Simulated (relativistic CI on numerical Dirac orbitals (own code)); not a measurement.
Ds³²⁺: sensitivity of the levels to the model

Base calculation: Dirac-Coulomb-Breit CI, separate exchange-only KLI orbitals for each configuration, QED by a radiative potential, unscaled Slater integrals.

Configurations in the expansion (outside the closed core [Kr] 4d10 4f14): 5s2.5p6.5d10, 5s2.5p6.5d9.5f, 5s2.5p6.5d9.6s, 5s2.5p6.5d9.5g, 5s2.5p5.5d10.5f, 5s2.5p6.5d9.6p, 5s2.5p5.5d10.5g, 5s.5p6.5d10.5f, 5s2.5p6.5d9.6d, 5s2.5p5.5d10.6s, 5s.5p6.5d10.5g, 5s2.5p6.5d9.6f, 5s2.5p6.5d9.7s, 5s2.5p5.5d10.6p, 5s2.5p6.5d9.7p, 5s2.5p6.5d9.6g, 5s2.5p6.5d9.7d, 5p6.5d10.5f2, 5p6.5d9.5f3, 5p6.5d9.5f2.6s, 5p6.5d9.5f2.5g, 5p5.5d10.5f3, 5p6.5d9.5f2.6p, 5p5.5d10.5f2.5g. Double excitations out of closed p, d and f shells are left out; levels of such configurations are missing from the list, as are those of other unlisted configurations, and high levels can miss mixing partners. These lack a partner that the ground configuration has and come out too high: 5s2.5p6.5d9.6d, 5s2.5p5.5d10.6s, 5s2.5p6.5d9.6f, 5s2.5p6.5d9.7s, 5s2.5p5.5d10.6p.

Variants: (1) valence Slater integrals scaled by 0.9; (2) QED terms removed; (3) non-relativistic limit. Shifts of the energy above 5s2.5p6.5d10 1S_0, in cm⁻¹, for the lowest level and the first level of each name with at least 55 % of one term (blank where a level changes its place among those of its configuration and J or its character, or is not in the variant):

```tsv
Level	Base	Δ(1)	Δ(2)	Δ(3)
5s2.5p6.5d10 1S_0	0	0	0	0
5s2.5p6.5d9.5f 3P°_0	1512067	+6790	+408	-7311
5s2.5p6.5d9.5f 3P°_1	1532808	+5271	+389	-28052
5s2.5p6.5d9.5f 3H°_5	1558176	+2336	+407	-21061
5s2.5p6.5d9.5f 3F°_3	1579837	+289	+399	-17136
5s2.5p6.5d9.5f 3H°_6	1608902	+3540	+187	-71788
5s2.5p6.5d9.5f 3F°_4	1641422	+215	+187	-78721
5s2.5p6.5d9.5f 3G°_5	1653463	-1028	+186	
5s2.5p6.5d9.5f 3D°_1	1708507	-501	+116	-143869
5s2.5p6.5d9.6s 3D_3	1775750	+803	-6312	+982785
5s2.5p6.5d9.6s 1D_2	1787223	-264	-6292	
5s2.5p6.5d9.5f 3H°_4	1814925	+2631	-62	
5s2.5p6.5d9.5f 3G°_3	1862244	-2037	-69	-275964
5s2.5p6.5d9.6s 3D_1	2040619	+714	-6792	+717917
```

At this charge energies of transitions that change n are usually good to better than 1 %, and those within a shell (Δn = 0) to a few per cent.

Ionisation energy from the two ground configurations alone: base 1086.73 eV. The NIST ASD value (theoretical) is 1087 eV.

LS names give the leading component of a level, which can be under half, so a name can repeat, a term be missing and a line seem to break the LS rules.

Run times: 4 timed runs behind this took 3.6 to 5.3 s of wall time each, on one thread of Arm Neoverse V1. The hosts were shared with other jobs, which can slow a run.
